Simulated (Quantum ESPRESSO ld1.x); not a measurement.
Values are calculated unless marked as measured or tabulated.
All-electron atom: Ag III in [Kr] 4d7.5 5s1 5p0.5 (fractional occupations, a model configuration).

Level of theory: Dirac Kohn-Sham, PBEsol, spin-unpolarised, spherical densities, point nucleus; open shells fill j = l - 1/2 first (ld1.x of Quantum ESPRESSO 7.5).

Energy parts (Ry):
total: -10625.93
kinetic: 11120.41
electron-nucleus: -25675.69
Hartree: 4220.77
exchange-correlation: -291.43

Orbitals (lengths in bohr, moments of r in powers of bohr):
orbital  occ.  eigenvalue (Ry)      <r^4>
1s1/2       2         -1861.95  4.457e-06
2s1/2       2         -276.113  0.0007912
2p1/2       2         -256.791  0.0005152
2p3/2       4         -243.917  0.0005939
3s1/2       2         -52.5153    0.03710
3p1/2       2         -44.8315    0.03673
3p3/2       4         -42.5584    0.04114
3d3/2       4         -28.9481    0.03724
3d5/2       6         -28.4901    0.03861
4s1/2       2         -9.23753      1.280
4p1/2       2         -6.79238      1.759
4p3/2       4         -6.40463      1.984
4d3/2       4         -2.64675      6.051
4d5/2     3.5         -2.59692      6.334
5s1/2       1         -1.74990      62.54
5p1/2     0.5         -1.24789      122.9
5p3/2       0         -1.20735      136.2

The highest occupied level is 5p1/2 at -16.978 eV. The density falls to 0.001 e/bohr^3 at r = 3.89 bohr. Summed over all electrons, <r^2> = 36.11 bohr^2, which gives a Langevin (diamagnetic) susceptibility term of -28.6 x 10^-6 cm^3/mol.

Cost: the calculation behind this took 0.7 s of wall time on one thread (processor not recorded).
